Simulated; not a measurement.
## Reading a saddle point

A first-order saddle point of GeSiH₆Cl, doublet, PBE0-D4/def2-TZVP, with one imaginary mode of 633i cm⁻¹:

H1  (0.110, -0.037, 0.326)
Si2  (-1.465, -0.998, 0.223)
Cl3  (-1.911, -0.637, -1.755)
Ge4  (1.496, 0.944, 0.005)
H5  (-2.582, -0.473, 1.053)
H6  (-1.319, -2.467, 0.404)
H7  (2.319, 0.280, -1.110)
H8  (2.332, 1.051, 1.292)
H9  (1.020, 2.337, -0.437)
(Å)

Computed with an electronic-structure code (basis: def2-TZVPP and def2-QZVPP); correlated methods freeze the cores; orbitals are unrestricted. Filled d shells of the heavier atoms are correlated. The def2 sets are not built for correlating such inner shells, so the correlated values are less sure here. Extrapolation: Hartree–Fock as exp(−7.88 √X), correlation as X^−2.97.

(1) Which contacts change along the imaginary mode, and what lies on either side? (Judge from chemistry; the calculation decides.)

(2) Which side is lower, and how far does the saddle lie above each? (To be estimated.)

T1 diagnostic: at most 0.013. ⟨S²⟩ of the unrestricted Hartree–Fock references: 0.75 to 0.78 (a pure state has 0.75). The start structure is not quite a true minimum (one mode of 45i cm⁻¹). The end structure is not quite a true minimum (one mode of 45i cm⁻¹).

Results:

(1) By the calculation: The step is SiH₃Cl ([SiH3][Cl]) + GeH₃ → SiH₂Cl ([SiH2][Cl]) + GeH₄, with the molecules in contact on both sides. Shortening one way: H1–Ge4; lengthening the same way: H1–Si2.
```
  pair  one side (Å)  saddle (Å)  other side (Å)
H1–Ge4          3.57        1.73            1.54
H1–Si2          1.48        1.85            3.38
```

(2) The calculation gives: The side with H1–Si2 short is lower by 24.9 kJ/mol; the saddle lies 53.7 kJ/mol above it and 28.8 kJ/mol above the other (CCSD(T) at an estimated basis limit (MP2 extrapolated from triple and quadruple zeta, plus CCSD(T) − MP2 in triple zeta); electronic energies).

Radical steps of this kind take place in plasma deposition and etching.

Labels in which every atom is bracketed show which atoms are joined, not bond orders.

For scale, one of the runs: CCSD(T)/def2-TZVPP, 216 basis functions, launched by `dft run in.yaml --threads 8 --pin off --events-out ev --progress --plain --max-ram 19148MiB`. Time: 3.1 min of wall clock on 8 CPU threads of an Intel Xeon; the host was shared. Peak host memory: 7.9 GiB.
